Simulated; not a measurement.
At46+, 39 electrons, occupied as [Ar] 3d10 4s2 4p5 4d3 4f1 (not the ground configuration). Method: scalar-relativistic Kohn-Sham, BLYP, spin-unpolarised, spherical densities, finite nucleus; Fermi nuclear charge, rms radius 5.5391 fm; computed with a radial shooting solver on a logarithmic mesh with Libxc functionals.

Radial electron density D(r) = 4 pi r^2 rho(r):

```
   r/bohr * D(r) (the largest magnitude, 159, reaches the edge; | marks zero)
0.0006734 |  *
0.0008699 |   *
 0.001124 |     *
 0.001452 |       *
 0.001875 |           *
 0.002422 |               *
 0.003129 |                    *
 0.004042 |                          *
 0.005179 |                                *
  0.00669 |                                     *
 0.008642 |                                        *
  0.01116 |                                        *
  0.01442 |                                      *
  0.01863 |                                    *
  0.02406 |                                     *
  0.03108 |                                             *
  0.04015 |                                                     *
  0.05186 |                                                      *
    0.067 |                                              *
  0.08654 |                                         *
   0.1118 |                                               *
   0.1444 |                                                *
   0.1865 |                                *
    0.241 |                   *
   0.3088 |                 *
   0.3989 |           *
   0.5152 |   *
   0.6656 *
   0.8597 *
    1.111 *
```

D(r) has 3 maxima, at r = 0.00998, 0.0467, 0.130 bohr, and minima at 0.0195, 0.0852 bohr, inside which lie 1.87, 10.95 electrons.

Timing: the run behind this took 0.11 s of wall time on one thread (processor not recorded).
